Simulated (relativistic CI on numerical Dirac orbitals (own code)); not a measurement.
## One change at a time: Og⁹⁰⁺

Base calculation: Dirac-Coulomb-Breit CI, separate exchange-only KLI orbitals for each configuration, QED by a radiative potential, unscaled Slater integrals.

Configuration list (outside the closed core [Ne] 3s2): 3p6 3d10, 3p6 3d9 4s, 3p6 3d9 4p, 3p6 3d9 4d, 3p6 3d8 4s2, 3p5 3d10 4s, 3p6 3d9 4f, 3p6 3d8 4s 4p, 3p5 3d10 4p, 3p6 3d8 4s 4d, 3p6 3d8 4p2, 3p6 3d9 5s, 3p5 3d9 4s2, 3p5 3d10 4d, 3p6 3d9 5p, 3p6 3d8 4p 4d. Levels of other configurations are missing.

Variants: (1) non-relativistic limit; (2) only the first 3 configurations. Shifts of the energy above 3p6 3d10 1S_0, in eV, for the lowest level and the first level of each name with at least 55 % of one term (blank where a level changes its place among those of its configuration and J or its character, or is not in the variant):

| Level | Base | Δ(1) | Δ(2) |
| --- | --- | --- | --- |
| 3p6 3d10 1S_0 | 0.00 | 0.00 | 0.00 |
| 3p6 3d9 4s 3D_3 | 4233.44 | +1795.57 | -0.62 |
| 3p6 3d9 4s 1D_2 | 4238.05 |  | -0.48 |
| 3p6 3d9 4s 3D_1 | 4839.34 | +1189.68 | -0.71 |
| 3p6 3d9 4s 3D_2 | 4841.48 |  | -0.80 |
| 3p6 3d9 4p 3F°_2 | 5051.74 | +1134.89 | -0.57 |
| 3p5 3d10 4s 3P°_2 | 5572.75 | +1107.56 |  |
| 3p5 3d10 4s 1P°_1 | 5580.09 |  |  |
| 3p6 3d9 4p 3F°_4 | 5813.45 | +373.18 | -0.65 |
| 3p6 3d9 4p 1P°_1 | 5822.91 | +374.15 | -2.66 |
| 3p6 3d9 4p 3D°_3 | 5823.76 |  | -0.81 |
| 3p6 3d9 4d 1P_1 | 6341.23 | +110.60 |  |
| 3p6 3d9 4d 3G_5 | 6343.96 | +107.03 |  |
| 3p6 3d9 4d 3D_3 | 6352.66 | +102.36 |  |

At this charge energies of transitions that change n are usually good to better than 1 %, and those within a shell (Δn = 0) to a few per cent.

Ionisation energy from the two ground configurations alone: base 13970.5 eV.

LS names give the leading component of a level, which can be under half, so a name can repeat, a term be missing and a line seem to break the LS rules.

Timing: 3 timed runs behind this needed 0.16 to 1.8 s of wall time each, on one thread (processor not recorded).
